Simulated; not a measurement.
All-electron atom: neutral moscovium in [Rn] 5f14 6d10 7s2 7p3 (a chosen configuration; the ground configuration is not known). Method: scalar-relativistic Kohn-Sham, r2SCAN, spin-polarised, spherical densities, finite nucleus; open shells are filled with parallel spins first (spin-orbit coupling, left out, can overturn this in heavy ions); meta-GGA in the generalised Kohn-Sham scheme; Fermi nuclear charge, rms radius 6.1 fm (estimated from 0.836 A^(1/3) + 0.57 fm); hard spherical wall at 3.5 bohr; computed with a radial shooting solver on a logarithmic mesh with Libxc functionals.

Normalised radial functions P(r) = r R(r), r in bohr:

```
   r/bohr * 7p down (the largest magnitude, 0.84, reaches the edge; | marks zero)
 0.001184                             *
 0.001579                             *
 0.002089                             *
 0.002786                             |*
 0.003716                             |*
 0.004916                             |*
 0.006557                             | *
 0.008745                             | *
  0.01157                             |  *
  0.01543                             |   *
  0.02058                             |   *
  0.02724                             |   *
  0.03633                             | *
  0.04845                            *|
   0.0641                         *   |
   0.0855                        *    |
    0.114                           * |
   0.1509                             |    *
   0.2012                             |      *
   0.2684                             |*
    0.358                    *        |
   0.4737                     *       |
   0.6318                             |     *
   0.8426                             |               *
    1.115                             |       *
    1.487                  *          |
    1.983  *                          |
    2.624    *                        |
      3.5                             *
```

7p down (empty): eigenvalue 15.674 eV, 5 radial nodes at r = 0.0436, 0.123, 0.273, 0.568, 1.27 bohr, <r> = 2.13 bohr, 90 % of the charge inside 2.82 bohr.

Cost: the run behind this took 0.31 s on one thread (processor not recorded).
